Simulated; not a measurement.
The oganesson ion Og40+, 78 electrons, occupied as [Xe] 4f14 5d9 6s1 (not the ground configuration).

All-electron calculation, scalar-relativistic Kohn-Sham, r2SCAN, spin-polarised, spherical densities, finite nucleus; open shells are filled with parallel spins first (spin-orbit coupling, left out, can overturn this in heavy ions); meta-GGA in the generalised Kohn-Sham scheme; Fermi nuclear charge, rms radius 6.14 fm (estimated from 0.836 A^(1/3) + 0.57 fm). Program: a radial shooting solver on a logarithmic mesh with Libxc functionals.

Energy parts (eV):
part                       energy
total                 -1452754.78
kinetic                2035869.81
electron-nucleus      -3864712.25
Hartree                 395036.17
exchange-correlation    -18948.51

Orbitals (lengths in bohr, moments of r in powers of bohr; r(90%) holds 90 % of the orbital's charge):
| orbital | occ. | eigenvalue (eV) | r(90%) |
|---|---|---|---|
| 1s up | 1 | -224249.4 | 0.0170 |
| 1s down | 1 | -224248.9 | 0.0170 |
| 2s up | 1 | -48064.93 | 0.0591 |
| 2s down | 1 | -48064.00 | 0.0591 |
| 2p up | 3 | -34942.93 | 0.0640 |
| 2p down | 3 | -34942.04 | 0.0640 |
| 3s up | 1 | -14057.01 | 0.144 |
| 3s down | 1 | -14056.53 | 0.144 |
| 3p up | 3 | -10573.51 | 0.164 |
| 3p down | 3 | -10573.05 | 0.164 |
| 3d up | 5 | -8697.105 | 0.157 |
| 3d down | 5 | -8696.342 | 0.157 |
| 4s up | 1 | -5053.592 | 0.296 |
| 4s down | 1 | -5052.488 | 0.296 |
| 4p up | 3 | -3918.565 | 0.340 |
| 4p down | 3 | -3917.715 | 0.340 |
| 4d up | 5 | -3199.864 | 0.358 |
| 4d down | 5 | -3198.831 | 0.358 |
| 4f up | 7 | -2573.077 | 0.345 |
| 4f down | 7 | -2572.019 | 0.345 |
| 5s up | 1 | -2260.057 | 0.552 |
| 5s down | 1 | -2257.386 | 0.552 |
| 5p up | 3 | -1851.106 | 0.633 |
| 5p down | 3 | -1847.663 | 0.632 |
| 5d up | 5 | -1559.617 | 0.688 |
| 5d down | 4 | -1555.566 | 0.687 |
| 5f up | 0 | -1295.780 | 0.731 |
| 5f down | 0 | -1291.494 | 0.729 |
| 6s up | 1 | -1258.115 | 0.921 |
| 6s down | 0 | -1250.806 | 0.922 |
| 6p up | 0 | -1075.978 | 1.04 |
| 6p down | 0 | -1069.385 | 1.04 |
| 7s up | 0 | -801.9185 | 1.40 |
| 7s down | 0 | -803.5146 | 1.40 |

The highest occupied level is 6s up at -1258.1 eV. The configuration is held as typed, so some empty levels lie below it. Summed over all electrons, <r^2> = 6.852 bohr^2, which gives a Langevin (diamagnetic) susceptibility term of -5.43 x 10^-6 cm^3/mol. The spin density at the nucleus is 52523 e/bohr^3 (1s 212, 2s -39, 3s 130, 4s 164, 5s -257, 6s 52314). The density falls to 0.001 e/bohr^3 at r = 1.31 bohr. The electron density at the nucleus is 7.183e+07 e/bohr^3 (large components only).

The calculation behind this took 0.17 s of wall time on one thread (processor not recorded).
